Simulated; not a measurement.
The carbon ion C2+, 4 electrons, occupied as [He] 2s2.

All-electron calculation, scalar-relativistic Kohn-Sham, LDA (Slater exchange, Perdew-Wang correlation), spin-polarised, spherical densities, point nucleus. Program: a radial shooting solver on a logarithmic mesh with Libxc functionals.

Energy parts (Ry):
part                      energy
total                  -72.29088
kinetic                 71.99420
electron-nucleus      -160.23258
Hartree                 23.96184
exchange-correlation    -8.01434

Orbitals (lengths in bohr, moments of r in powers of bohr):
orbital  occ.  eigenvalue (Ry)  <1/r>     <r>
1s          2        -22.48823  5.616  0.2720
2s          2         -2.95242  1.061   1.366

The highest occupied level is 2s at -40.170 eV. Summed over all electrons, <r^2> = 4.603 bohr^2, which gives a Langevin (diamagnetic) susceptibility term of -3.65 x 10^-6 cm^3/mol.

Run time: the calculation behind this took 0.05 s of wall time on one thread (processor not recorded).
